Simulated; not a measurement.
Program: an electronic-structure code. Geometries: PBE0-D4/def2-TZVP. ΔE: electronic, gas phase. CBS: MP2 limit from def2 TZ/QZ plus the TZ coupled-cluster correction, frozen cores. Functionals use def2-TZVPP. B3LYP here is the variant with VWN-RPA as its local correlation; programs differ in this. For Ge outer-core shells are correlated without core-valence functions, which leaves a few kJ/mol of doubt a bond. Scalar relativity is left out up to krypton. Each species was taken in one conformer, which may not be the lowest.

Consider the ligand exchange at the Si–N bond: `CC[N]([GeH3])[SiH2]Cl` + `CCS` → `CCS[SiH2]Cl` + `CC[NH][GeH3]`.

Question: Is it downhill or uphill in electronic energy at CCSD(T)/CBS, and by how much? (Best estimate.)

Answer: The calculation gave: Uphill: ΔE = +15.3 kJ/mol.

Question: What do these levels give: r2SCAN-D4, B3LYP-D4, B2PLYP, r2SCAN, HF/CBS(def2), CCSD/CBS(def2)? (An estimate is asked.)

Answer: the program gave: r2SCAN-D4 7.9, B3LYP-D4 14.6, B2PLYP 12.4, r2SCAN 6.4, HF/CBS(def2) 15.9, CCSD/CBS(def2) 15.7 kJ/mol.

Largest T1 diagnostic among the species: 0.011.

In def2-TZVPP, CCSD(T) changes the Hartree–Fock value by +4.4 kJ/mol (the triples alone add −0.4 kJ/mol) and MP2 changes it by +3.4 kJ/mol. The D4 term adds +7.0 kJ/mol with B3LYP and +4.1 kJ/mol with PBE0; it sums over pairs of atoms, weighted by their polarisabilities, and B3LYP, whose exchange is more repulsive, gets the larger term.

Wall-clock times of runs on species here (9 to 16 atoms): PBE0-D4/def2-TZVPP single point (4 runs), 1.6 to 4.8 s each on 2 to 4 threads, plus one NVIDIA H100 GPU for one of the runs; PBE0-D4/def2-TZVP vibrational analysis (3 runs), 50 s to 1.8 min each on 2 to 4 threads, plus one NVIDIA H100 GPU for 2 of the runs. They ran on various AMD EPYC, Arm Neoverse and Intel Xeon processors (where recorded). Some hosts and some GPUs were shared, and the program was a development build.
